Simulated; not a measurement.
Trial structure: [BH3Cl]−, start shape: trigonal monopyramidal, Cl at the apex.

```xyz
5

B      0.0000     0.0000    -0.3597
Cl     0.0000     0.0000     1.4389
H      1.1120     0.0000    -0.3597
H     -0.5560     0.9630    -0.3597
H     -0.5560    -0.9630    -0.3597
```
Charge -1, spin multiplicity 1.

Method: PBE-D3(BJ)/def2-TZVPD, restricted.

After 7 energy evaluations the energy has fallen by 40.3 kcal/mol and the intended bonds are there, in a shape that is tetrahedral. The end point (C3v): minimum.

Final distances B1–Cl2 1.972 Å, B1–H3 1.228 Å, B1–H4 1.228 Å, B1–H5 1.228 Å; angles at B1 107, 107, 107, 112, 112, 112°.

Bonds are judged by distance (1.2 times the sum of covalent radii, 1.32 for bridging hydrogen, 1.5 where pieces are held stiffly; atoms across a flat four-ring of two O, N, S or halogen bridges, and doubly bridged s-block atoms, are not joined).
